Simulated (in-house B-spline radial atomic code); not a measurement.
Inner levels of flerovium as electrons are removed. A shift is the extra binding of the orbital against the neutral atom ([Rn] 5f14 6d10 7s2 7p2). Computed with a B-spline radial code for spherical atoms: non-relativistic Hartree-Fock, average of the configuration, point nuclei.

For ions that NIST doesn't list, the configuration is carried over from the isoelectronic series.

This level leaves out relativity, spin-orbit splitting included, which matters for heavy ions.

| ion | configuration | shift of 3p (eV) | shift of 2p (eV) | shift of 1s (eV) | radius of 3p (bohr) | radius of 2p (bohr) | radius of 1s (bohr) | Σ<r²> (bohr²) | change of density at nucleus (bohr⁻³) |
| --- | --- | --- | --- | --- | --- | --- | --- | --- | --- |
| Fl | [Rn] 5f14 6d10 7s2 7p2 | 0 | 0 | 0 | 0.12718 | 0.046299 | 0.013245 | 105.66 | - |
| Fl+ | [Rn] 5f14 6d10 7s2 7p1 | 6.8888 | 6.8947 | 6.9067 | 0.12718 | 0.046299 | 0.013245 | 84.788 | 5.99 |
| Fl2+ | [Rn] 5f14 6d10 7s2 | 14.892 | 14.91 | 14.944 | 0.12718 | 0.046299 | 0.013245 | 69.822 | 12.9 |
| Fl3+ | [Rn] 5f14 6d10 7s1 | 24.711 | 24.735 | 24.798 | 0.12718 | 0.046299 | 0.013245 | 60.071 | -16.29 |
| Fl4+ | [Rn] 5f14 6d9 7s1 | 40.612 | 40.713 | 40.753 | 0.12717 | 0.046298 | 0.013245 | 55.557 | -1.15 |
| Fl5+ | [Rn] 5f14 6d7 7s2 | 62.912 | 63.202 | 63.159 | 0.12717 | 0.046298 | 0.013245 | 54.708 | 80.46 |
| Fl6+ | [Rn] 5f14 6d6 7s2 | ? | ? | ? | ? | ? | ? | ? | ? |
| Fl7+ | [Rn] 5f14 6d5 7s2 | 99.067 | 99.659 | 99.593 | 0.12717 | 0.046298 | 0.013245 | 47.534 | 128.39 |
| Fl8+ | [Rn] 5f14 6d5 7s1 | 112.33 | 112.98 | 112.99 | 0.12717 | 0.046298 | 0.013245 | 41.945 | 67.22 |
| Fl9+ | [Rn] 5f14 6d5 | 126.1 | 126.82 | 126.9 | 0.12717 | 0.046298 | 0.013245 | 36.756 | -1.41 |
| Fl10+ | [Rn] 5f14 6d4 | 146.37 | 147.31 | 147.41 | 0.12717 | 0.046298 | 0.013245 | 34.356 | 11.74 |
| Fl11+ | [Rn] 5f14 6d3 | 167.28 | 168.46 | 168.59 | 0.12717 | 0.046298 | 0.013245 | 32.096 | 25.72 |
| Fl12+ | [Rn] 5f14 6d2 | ? | ? | ? | ? | ? | ? | ? | ? |
| Fl13+ | [Rn] 5f14 6d1 | 210.95 | 212.71 | 212.91 | 0.12716 | 0.046297 | 0.013245 | 27.936 | 56.13 |
| Fl14+ | [Rn] 5f14 | 233.67 | 235.77 | 236.02 | 0.12716 | 0.046297 | 0.013245 | 26.011 | 72.5 |
| Fl15+ | [Rn] 5f13 | 270.77 | 272.57 | 272.2 | 0.12716 | 0.046298 | 0.013245 | 25.023 | 116.41 |
| Fl16+ | [Rn] 5f12 | 308.84 | 310.35 | 309.35 | 0.12715 | 0.046298 | 0.013245 | 24.086 | 161.63 |
| Fl17+ | [Rn] 5f11 | ? | ? | ? | ? | ? | ? | ? | ? |
| Fl18+ | [Rn] 5f10 | 387.79 | 388.78 | 386.46 | 0.12714 | 0.046299 | 0.013245 | 22.345 | 255.94 |
| Fl19+ | [Rn] 5f9 | 428.66 | 429.42 | 426.4 | 0.12713 | 0.0463 | 0.013245 | 21.534 | 305.04 |
| Fl20+ | [Rn] 5f8 | 470.43 | 470.98 | 467.26 | 0.12713 | 0.0463 | 0.013245 | 20.757 | 355.44 |
| Fl21+ | [Rn] 5f7 | 513.1 | 513.47 | 509.01 | 0.12712 | 0.046301 | 0.013246 | 20.013 | 407.14 |
| Fl22+ | [Rn] 5f6 | 556.66 | 556.87 | 551.67 | 0.12711 | 0.046301 | 0.013246 | 19.298 | 460.14 |
| Fl23+ | [Rn] 5f5 | 601.1 | 601.18 | 595.21 | 0.1271 | 0.046302 | 0.013246 | 18.612 | 514.41 |

Problem. Fill in the row of Fl6+.

Solution. shift of 3p (eV): 80.615; shift of 2p (eV): 81.043; shift of 1s (eV): 80.985; radius of 3p (bohr): 0.12717; radius of 2p (bohr): 0.046298; radius of 1s (bohr): 0.013245; Σ<r²> (bohr²): 50.937; change of density at nucleus (bohr⁻³): 104.09.

Problem. Fill in the row of Fl12+.

Solution. shift of 3p (eV): 188.81; shift of 2p (eV): 190.27; shift of 1s (eV): 190.43; radius of 3p (bohr): 0.12716; radius of 2p (bohr): 0.046298; radius of 1s (bohr): 0.013245; Σ<r²> (bohr²): 29.961; change of density at nucleus (bohr⁻³): 40.52.

Problem. Fill in the row of Fl17+.

Solution. shift of 3p (eV): 347.85; shift of 2p (eV): 349.09; shift of 1s (eV): 347.43; radius of 3p (bohr): 0.12715; radius of 2p (bohr): 0.046299; radius of 1s (bohr): 0.013245; Σ<r²> (bohr²): 23.195; change of density at nucleus (bohr⁻³): 208.13.

Time and hardware: 24 timed runs behind this took 0.08 to 0.18 s of wall time each (median 0.14 s), on one thread (processor not recorded).
